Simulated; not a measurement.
Species: neutral livermorium. Configuration: [Rn] 5f14 6d9.75 7s2 7p4 6f0.25 (fractional occupations, a model configuration).

All-electron calculation, Dirac Kohn-Sham, exchange-only B88, spin-unpolarised, spherical densities, point nucleus; open shells fill j = l - 1/2 first. Program: a radial shooting solver on a logarithmic mesh with Libxc functionals.

Energy parts (hartree):
part                    energy
total              -52511.1308
kinetic             81612.5106
electron-nucleus  -151722.3261
Hartree             18357.0739
exchange             -758.3892

Orbitals (lengths in bohr, moments of r in powers of bohr; r(max) is where P^2 peaks; r(90%) holds 90 % of the orbital's charge):
\begin{tabular}{lrrrrr}
orbital & occ. & eigenvalue (hartree) & r(90%) & <r^4> & r(max) \\ \hline
1s1/2 & 2 & -7849.669 & 0.0174 & 4.739e-08 & 0.004630 \\
2s1/2 & 2 & -1626.040 & 0.0604 & 5.528e-06 & 0.03182 \\
2p1/2 & 2 & -1574.482 & 0.0507 & 2.863e-06 & 0.02022 \\
2p3/2 & 4 & -1080.082 & 0.0699 & 9.988e-06 & 0.03315 \\
3s1/2 & 2 & -439.0759 & 0.148 & 0.0002034 & 0.09267 \\
3p1/2 & 2 & -416.7935 & 0.141 & 0.0001647 & 0.08424 \\
3p3/2 & 4 & -296.3011 & 0.176 & 0.0004041 & 0.1092 \\
3d3/2 & 4 & -266.5676 & 0.155 & 0.0002409 & 0.08222 \\
3d5/2 & 6 & -247.2374 & 0.164 & 0.0002990 & 0.08810 \\
4s1/2 & 2 & -127.9197 & 0.306 & 0.003822 & 0.2060 \\
4p1/2 & 2 & -117.4891 & 0.305 & 0.003694 & 0.2008 \\
4p3/2 & 4 & -82.73686 & 0.368 & 0.007939 & 0.2461 \\
4d3/2 & 4 & -68.15263 & 0.364 & 0.007412 & 0.2321 \\
4d5/2 & 6 & -62.84889 & 0.380 & 0.008825 & 0.2432 \\
4f5/2 & 6 & -43.76372 & 0.360 & 0.007007 & 0.1977 \\
4f7/2 & 8 & -42.18502 & 0.367 & 0.007596 & 0.2024 \\
5s1/2 & 2 & -34.64236 & 0.591 & 0.05395 & 0.4089 \\
5p1/2 & 2 & -30.01840 & 0.605 & 0.05883 & 0.4128 \\
5p3/2 & 4 & -19.80036 & 0.728 & 0.1241 & 0.4964 \\
5d3/2 & 4 & -13.55204 & 0.776 & 0.1583 & 0.5099 \\
5d5/2 & 6 & -12.16463 & 0.812 & 0.1895 & 0.5324 \\
5f5/2 & 6 & -4.70614 & 0.948 & 0.3500 & 0.5622 \\
5f7/2 & 8 & -4.39327 & 0.970 & 0.3847 & 0.5740 \\
6s1/2 & 2 & -7.05554 & 1.18 & 0.8492 & 0.7977 \\
6p1/2 & 2 & -5.33162 & 1.26 & 1.099 & 0.8342 \\
6p3/2 & 4 & -2.99633 & 1.57 & 2.696 & 1.024 \\
6d3/2 & 4 & -1.07237 & 2.00 & 7.005 & 1.182 \\
6d5/2 & 5.75 & -0.86774 & 2.14 & 9.369 & 1.250 \\
6f5/2 & 0.25 & -0.00426 & 44.5 & 1770000 & 25.79 \\
7s1/2 & 2 & -0.79813 & 2.81 & 27.30 & 1.733 \\
7p1/2 & 2 & -0.39636 & 3.46 & 62.60 & 1.980 \\
7p3/2 & 2 & -0.16009 & 5.13 & 301.8 & 2.727 \\
\end{tabular}

The highest occupied level is 6f5/2 at -0.116 eV. Summed over all electrons, <r^2> = 380.1 bohr^2, which gives a Langevin (diamagnetic) susceptibility term of -301 x 10^-6 cm^3/mol. The density falls to 0.001 e/bohr^3 at r = 4.80 bohr.

Run on one thread of a shared host, so times are rough (Arm Neoverse V2): 0.6 s of CPU time, 0.6 s wall, 41 iterations on 2728 mesh points.

Empty levels of this run are not shown, since the potential may be unsettled where no density lies.
